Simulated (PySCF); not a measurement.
A fit for the 19F shielding

GIAO PBE0/pcSseg-1 on GFN2-xTB geometries (PySCF 2.14, gas phase, non-relativistic):

```csv
SMILES,IAO charge (e) of F,σ(F) (ppm)
CCC1=C(F)[Si@H](OC)C1,-0.281,273.1
CO[Si@@H]1CC(C[SiH3])=C1F,-0.283,270.3
CO[Si@H]1CC(C2CC2)=C1F,-0.282,277.3
COCC1=C(F)[Si@H](OC)C1,-0.279,269.9
C=CCC1=C(F)[Si@@H](OC)C1,-0.280,270.6
CCOC1=C(F)[Si@@H](OC)C1,-0.292,315.1
CO[Si@@H]1CC(C(C)=O)=C1F,-0.259,235.1
CO[Si@@H]1CC=C1F,-0.273,257.8
C=C(C)C1=C(F)[Si@@H](OC)C1,-0.273,258.8
CO[Si@H]1CC(CO)=C1F,-0.279,285.1
CO[Si@@H]1CC(C(=O)O)=C1F,-0.239,225.8
```

(1) Fit σ(F) as a line in the IAO charge of F. How well does it hold?

(2) A further member, `C=CC1=C(F)[Si@H](OC)C1`, has x = -0.271. What does the line predict, and what does the calculation give?

Results:

(1) σ = -145.3 − 1502.4 x, with x in e; correlation -0.90, rms deviation 9.8 ppm, largest 21.7 ppm at `CCOC1=C(F)[Si@@H](OC)C1`. A charge says how many electrons sit at the atom, not how easily they circulate, so such a line holds only within like compounds.

(2) The line gives 261.9 ppm; the calculation 262.0 ppm, a difference of 0.1 ppm, within the usual scatter of the fit.

Time and hardware: 12 timed runs behind this (PBE0/pcSseg-1 NMR shielding; inputs of 14 to 21 atoms) needed 28 to 86 s of wall time each (median 66 s), on one thread of Arm Neoverse N1 or Arm Neoverse V1. The hosts were shared, so the times are rough.
